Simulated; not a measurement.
Species: Po77+. Configuration: [He] 2s2 2p3. All-electron calculation, scalar-relativistic Kohn-Sham, BLYP, spin-polarised, spherical densities, finite nucleus; open shells are filled with parallel spins first (spin-orbit coupling, left out, can overturn this in heavy ions); Fermi nuclear charge, rms radius 5.5628 fm. Program: a radial shooting solver on a logarithmic mesh with Libxc functionals.

Unscreened Slater integrals over Kohn-Sham orbitals (hartree). They are taken over the spin-up orbitals. Empty in this configuration: 3s.

integral     value
F0(2p,2p)   15.822
F2(2p,2p)   7.4848
F0(2p,2s)   14.834
G1(2p,2s)   8.5231
F0(2p,1s)   21.559
G1(2p,1s)   4.2060
F0(2p,3s)   7.7248
G1(2p,3s)  0.83347
F0(2s,2s)   14.231
F0(2s,1s)   20.267
G0(2s,1s)   2.1762
F0(2s,3s)   7.6000
G0(2s,3s)  0.67802
F0(1s,1s)   61.596
F0(1s,3s)   9.0465
G0(1s,3s)  0.52199
F0(3s,3s)   5.9200

Derived for the open shells (J is the average intra-shell exchange parameter used in DFT+U). 2p: J = F2/5 = 1.497 hartree.

Timing: the run behind this took 0.08 s on one thread (processor not recorded).
